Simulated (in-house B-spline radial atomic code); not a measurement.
Orbital energies and mean radii along the 26-electron series, configuration 1s2 2s2 2p6 3s2 3p6 3d3/2(4) 3d5/2(4). The effective charge is n√(-2ε), a non-relativistic measure. Computed with an all-electron radial atomic-structure program (B-spline basis): Dirac-Hartree-Fock, jj configuration that fills j = l - 1/2 first, finite nuclei.

| ion | Z | energy of 3p3/2 (Eh) | mean radius of 3p3/2 (bohr) | energy of 2s1/2 (Eh) | mean radius of 2s1/2 (bohr) | energy of 2p1/2 (Eh) | mean radius of 2p1/2 (bohr) | energy of 3d3/2 (Eh) | mean radius of 3d3/2 (bohr) | effective charge of 3p3/2 |
| --- | --- | --- | --- | --- | --- | --- | --- | --- | --- | --- |
| Ra62+ | 88 | -275.97 | 0.15895 | -859.93 | 0.060213 | -833.52 | 0.049093 | -259.43 | 0.13673 | 70.481 |
| Ac63+ | 89 | -284.18 | 0.15674 | -886.4 | 0.059212 | -859.46 | 0.048212 | -267.38 | 0.13475 | 71.521 |
| Th64+ | 90 | ? | ? | ? | ? | ? | ? | ? | ? | ? |
| Pa65+ | 91 | -300.97 | 0.15247 | -941.12 | 0.057267 | -913.13 | 0.046496 | -283.65 | 0.13093 | 73.603 |
| U66+ | 92 | -309.55 | 0.15041 | -969.38 | 0.056323 | -940.89 | 0.04566 | -291.97 | 0.12909 | 74.646 |
| Np67+ | 93 | -318.27 | 0.14841 | -998.36 | 0.05539 | -969.31 | 0.044837 | -300.42 | 0.12729 | 75.689 |
| Pu68+ | 94 | ? | ? | ? | ? | ? | ? | ? | ? | ? |
| Am69+ | 95 | -336.09 | 0.14454 | -1058.22 | 0.053579 | -1028.14 | 0.043232 | -317.71 | 0.12383 | 77.779 |
| Cm70+ | 96 | -345.19 | 0.14267 | -1089.27 | 0.052692 | -1058.6 | 0.042447 | -326.54 | 0.12217 | 78.826 |
| Bk71+ | 97 | ? | ? | ? | ? | ? | ? | ? | ? | ? |
| Cf72+ | 98 | -363.8 | 0.13905 | -1153.48 | 0.050964 | -1121.73 | 0.040912 | -344.6 | 0.11894 | 80.922 |
| Es73+ | 99 | -373.29 | 0.13731 | -1186.73 | 0.05012 | -1154.45 | 0.040161 | -353.83 | 0.11739 | 81.971 |
| Fm74+ | 100 | -382.92 | 0.1356 | -1220.76 | 0.049289 | -1187.97 | 0.03942 | -363.18 | 0.11587 | 83.022 |
| Md75+ | 101 | -392.69 | 0.13393 | -1255.63 | 0.048469 | -1222.31 | 0.038688 | -372.67 | 0.11438 | 84.074 |
| No76+ | 102 | -402.58 | 0.13229 | -1291.34 | 0.047661 | -1257.52 | 0.037966 | -382.29 | 0.11293 | 85.126 |
| Lr77+ | 103 | -412.61 | 0.13069 | -1327.9 | 0.046865 | -1293.61 | 0.037253 | -392.04 | 0.1115 | 86.18 |
| Rf78+ | 104 | -422.78 | 0.12912 | -1365.4 | 0.046079 | -1330.63 | 0.036548 | -401.93 | 0.11011 | 87.235 |
| Db79+ | 105 | -433.08 | 0.12758 | -1403.83 | 0.045303 | -1368.61 | 0.03585 | -411.94 | 0.10874 | 88.291 |
| Sg80+ | 106 | -443.51 | 0.12608 | -1443.24 | 0.044537 | -1407.6 | 0.035161 | -422.1 | 0.10741 | 89.349 |
| Bh81+ | 107 | -454.08 | 0.12461 | -1483.65 | 0.04378 | -1447.62 | 0.034478 | -432.38 | 0.1061 | 90.407 |

Problem. Fill in the row of Th64+.

Solution. energy of 3p3/2 (Eh): -292.51; mean radius of 3p3/2 (bohr): 0.15458; energy of 2s1/2 (Eh): -913.43; mean radius of 2s1/2 (bohr): 0.058232; energy of 2p1/2 (Eh): -885.98; mean radius of 2p1/2 (bohr): 0.047347; energy of 3d3/2 (Eh): -275.45; mean radius of 3d3/2 (bohr): 0.13281; effective charge of 3p3/2: 72.561.

Problem. Fill in the row of Pu68+.

Solution. energy of 3p3/2 (Eh): -327.11; mean radius of 3p3/2 (bohr): 0.14645; energy of 2s1/2 (Eh): -1027.93; mean radius of 2s1/2 (bohr): 0.054478; energy of 2p1/2 (Eh): -998.38; mean radius of 2p1/2 (bohr): 0.044028; energy of 3d3/2 (Eh): -309; mean radius of 3d3/2 (bohr): 0.12554; effective charge of 3p3/2: 76.734.

Problem. Fill in the row of Bk71+.

Solution. energy of 3p3/2 (Eh): -354.43; mean radius of 3p3/2 (bohr): 0.14084; energy of 2s1/2 (Eh): -1121.01; mean radius of 2s1/2 (bohr): 0.051821; energy of 2p1/2 (Eh): -1089.8; mean radius of 2p1/2 (bohr): 0.041674; energy of 3d3/2 (Eh): -335.51; mean radius of 3d3/2 (bohr): 0.12054; effective charge of 3p3/2: 79.873.

Problem. How does the screening of 3p3/2 change?

Solution. Z less the effective charge goes from 17.52 at Z = 88 to 16.59 at Z = 107; as the effective charge is taken from the energy by the non-relativistic formula, relativistic binding enters this too.

Timing: 20 timed runs behind this took 0.23 to 0.41 s of wall time each (median 0.34 s), on one thread (processor not recorded).
